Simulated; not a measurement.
Reactions of C$_{2}$H$_{7}$AlS (`C[CH2][AlH][SH]`).

Computed with an electronic-structure code on PBE0-D4/def2-TZVP structures; ΔE is electronic, products minus reactants. CBS: MP2 limit from def2 TZ/QZ plus the TZ coupled-cluster correction, frozen cores. This one scheme is used for every species. Triplets are unrestricted, without spin–orbit coupling. Elements past krypton have def2 core potentials. For I, Se outer-core shells are correlated without core-valence functions, which leaves a few kJ/mol of doubt a bond. Scalar relativity is left out up to krypton. One conformer a species, not always the lowest. Close contacts that the SMILES don't draw, and that count in the energies: S···Al 2.50 Å in `[CH3][AlH][CH2]S`.

```csv
reaction,CCSD(T)/CBS(def2) (kcal/mol)
`C[CH2][AlH][SH]` + `COCI` → `C[CH2][AlH][I]` + `COCS`,-7.5
`C[CH2][AlH][SH]` + silanol → `C[CH2][AlH][O][SiH3]` + H₂S,-10.2
`C[CH2][AlH][SH]` → `[CH2]` (triplet) + `[CH3][AlH][SH]`,100.2
`C[CH2][AlH][SH]` + CH₃NH₂ → `C[NH][AlH][SH]` + ethane,-24.5
`C[CH2][AlH][SH]` → `[CH3][AlH][CH2]S`,24.5
`C[CH2][AlH][SH]` → `[AlH2][SH]` + ethylene,32.7
`C[CH2][AlH][SH]` + H₂ → `C[CH2][AlH2]` + H₂S,?
`C[CH2][AlH][SH]` + H₂S → `[SH][AlH][SH]` + ethane,-30.2
`C[CH2][AlH][SH]` + `B[Se]C` → `B[Se][CH2][AlH][SH]` + ethane,?
`C[CH2][AlH][SH]` + `C=N` → `C=[N][AlH][SH]` + ethane,?
```

**Question.** Fill in the missing values. (Estimate.)

**Answer.** Computed: `C[CH2][AlH][SH]` + H₂ → `C[CH2][AlH2]` + H₂S: +26.5 kcal/mol; `C[CH2][AlH][SH]` + `B[Se]C` → `B[Se][CH2][AlH][SH]` + ethane: -7.3 kcal/mol; `C[CH2][AlH][SH]` + `C=N` → `C=[N][AlH][SH]` + ethane: -19.6 kcal/mol.

Largest T1 diagnostic: 0.014, for `B[Se][CH2][AlH][SH]`.

Wall times of runs on species here (2 to 14 atoms): PBE0-D4/def2-TZVP relaxation (22 runs), 0.15 s to 2.8 min each; PBE0-D4/def2-TZVP vibrational analysis (19 runs), 0.15 s to 6.4 min each. They ran on 2 to 4 threads of various AMD EPYC and Arm Neoverse processors (where recorded). Some hosts were shared with other jobs. The program was a development build.
